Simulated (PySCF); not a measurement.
Al(H)2(OH)(NH3) (AlH₆NO), SMILES N.[AlH2][OH] (of its parts, which are bonded in the computed structure), neutral, multiplicity 1.

The structure is a stationary point at B3LYP-D3(BJ)/def2-TZVP. A frequency run showed that this geometry is not a minimum.

Method: B3LYP-D3(BJ)/def2-TZVP (PySCF).

Frequencies are harmonic and unscaled.

```tsv
mode	ν (cm⁻¹)	IR (km/mol)	moving atoms (share of kinetic energy)
1	44i	8.4	H 92 %
2	80	102.4	H 95 %
3	179	12.0	O 37 %, H 28 %, N 20 %, Al 15 %
4	369	0.8	H 98 %
5	428	6.1	N 52 %, Al 32 %, H 16 %
6	549	77.0	H 85 %, O 8 %
7	584	130.4	H 86 %
8	648	90.9	H 77 %, O 10 %, N 8 %
9	722	92.0	H 79 %, N 14 %
10	726	133.7	H 53 %, O 34 %, Al 11 %
11	777	213.4	H 70 %, O 16 %, Al 13 %
12	831	308.6	H 68 %, Al 22 %
13	1250	199.6	H 83 %, N 17 %
14	1644	27.0	H 95 %
15	1656	28.6	H 95 %
16	1849	399.1	H 95 %
17	1870	151.8	H 98 %
18	3452	9.2	H 98 %
19	3556	39.8	H 92 %, N 8 %
20	3569	36.8	H 92 %, N 8 %
21	3926	52.7	H 94 %
```
